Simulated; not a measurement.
The aluminium ion Al2+, 11 electrons, occupied as [Ne] 3s1.

Method: non-relativistic Kohn-Sham, TPSS, spin-unpolarised, spherical densities, point nucleus; meta-GGA in the generalised Kohn-Sham scheme; computed with a radial shooting solver on a logarithmic mesh with Libxc functionals.

Energy parts (hartree):
part                      energy
total                 -241.45915
kinetic                241.09898
electron-nucleus      -568.42394
Hartree                103.96269
exchange-correlation   -18.09688

Orbitals (lengths in bohr, moments of r in powers of bohr; <r^-3> diverges for s and p1/2; r(max) is where P^2 peaks):
orbital	occ.	eigenvalue (hartree)	r(max)	<r^-3>	<1/r>	<r^4>
1s	2	-56.42246	0.07872	-	12.59	0.0009850
2s	2	-4.76621	0.4960	-	2.337	0.4074
2p	6	-3.33551	0.4273	35.60	2.213	0.4729
3s	1	-0.86226	1.938	-	0.6051	50.83

The highest occupied level is 3s at -23.463 eV. The density falls to 0.001 e/bohr^3 at r = 3.39 bohr. Summed over all electrons, <r^2> = 9.389 bohr^2, which gives a Langevin (diamagnetic) susceptibility term of -7.44 x 10^-6 cm^3/mol. The electron density at the nucleus is 1403 e/bohr^3. Virial ratio -V/T = 2.00149.

Cost: the calculation behind this needed 0.06 s of wall time on one thread (processor not recorded).
